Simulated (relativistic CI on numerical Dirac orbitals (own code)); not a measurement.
## Inner-shell lines of Rn71+

Computed by Dirac-Coulomb-Breit CI, separate exchange-only KLI orbitals for each configuration, a model potential for QED, valence Slater integrals scaled by 0.85 (own radial code, finite nucleus).

CI space (outside the closed core 1s2 2s2): 2p6 3s2 3p3, 2p5 3s2 3p3 3d, 2p5 3s2 3p3 4s, 2p5 3s2 3p3 4d, 2p6 3s 3p4, 2p5 3s 3p4 4s. Levels of other configurations are missing.

The table holds the strongest lines. The upper levels have an inner-shell vacancy. Auger decay, open to those above the ionisation limit, is not computed, and radiative decays to configurations outside the model are missing too. Absolute energies can be off by a few tenths of a per cent, and at this charge the scaling can make term splittings too narrow, so close lines can change order. LS names give the leading component, which can be well under half, for lower levels too. Brackets number the levels in order of energy.

```
 E (eV)                        Upper                    Lower   A (s⁻¹)  gA (s⁻¹)
12411.5   2p5 3s2 3p3 3d 4P_5/2 [90]  2p6 3s2 3p3 4S°_3/2 [2]  1.98e+15  1.19e+16
12424.7  2p5 3s2 3p3 3d 2D_5/2 [139]  2p6 3s2 3p3 2P°_3/2 [8]  3.12e+15  1.87e+16
12427.1   2p5 3s2 3p3 3d 2D_5/2 [37]  2p6 3s2 3p3 2P°_3/2 [1]  2.96e+15  1.78e+16
12428.1  2p5 3s2 3p3 3d 2F_7/2 [104]  2p6 3s2 3p3 2D°_5/2 [3]  2.13e+15  1.70e+16
12431.0  2p5 3s2 3p3 3d 2P_1/2 [112]  2p6 3s2 3p3 2P°_1/2 [4]  4.76e+15  9.52e+15
12431.0   2p5 3s2 3p3 3d 2P_3/2 [38]  2p6 3s2 3p3 2P°_3/2 [1]  4.68e+15  1.87e+16
12434.6  2p5 3s2 3p3 3d 2D_3/2 [113]  2p6 3s2 3p3 2P°_1/2 [4]  4.46e+15  1.78e+16
12438.4  2p5 3s2 3p3 3d 2D_5/2 [109]  2p6 3s2 3p3 2D°_5/2 [3]  4.17e+15  2.50e+16
12440.6  2p5 3s2 3p3 3d 4P_3/2 [105]  2p6 3s2 3p3 4S°_3/2 [2]  3.97e+15  1.59e+16
12441.1  2p5 3s2 3p3 3d 2P_3/2 [110]  2p6 3s2 3p3 2D°_5/2 [3]  4.15e+15  1.66e+16
12441.6  2p5 3s2 3p3 3d 2P_3/2 [140]  2p6 3s2 3p3 2P°_3/2 [8]  4.64e+15  1.86e+16
12456.8  2p5 3s2 3p3 3d 2D_5/2 [144]  2p6 3s2 3p3 2P°_3/2 [8]  1.67e+15  1.00e+16
12459.2  2p5 3s2 3p3 3d 2F_7/2 [115]  2p6 3s2 3p3 2D°_5/2 [3]  1.30e+15  1.04e+16
15017.1  2p5 3s2 3p3 3d 2F_7/2 [176]  2p6 3s2 3p3 2D°_5/2 [3]  2.30e+15  1.84e+16
15019.9  2p5 3s2 3p3 3d 2D_3/2 [149]  2p6 3s2 3p3 2P°_3/2 [1]  2.93e+15  1.17e+16
15020.1  2p5 3s2 3p3 3d 4P_3/2 [174]  2p6 3s2 3p3 4S°_3/2 [2]  2.48e+15  9.94e+15
15024.5  2p5 3s2 3p3 3d 2D_5/2 [150]  2p6 3s2 3p3 2P°_3/2 [1]  3.06e+15  1.84e+16
15035.5  2p5 3s2 3p3 3d 2D_5/2 [178]  2p6 3s2 3p3 2D°_5/2 [3]  1.58e+15  9.51e+15
15040.2  2p5 3s2 3p3 3d 2D_5/2 [268]  2p6 3s2 3p3 2P°_3/2 [8]  3.09e+15  1.86e+16
15042.6  2p5 3s2 3p3 3d 2D_3/2 [269]  2p6 3s2 3p3 2P°_3/2 [8]  3.05e+15  1.22e+16
```

The run behind this took 1.7 s of wall time on one thread (processor not recorded).
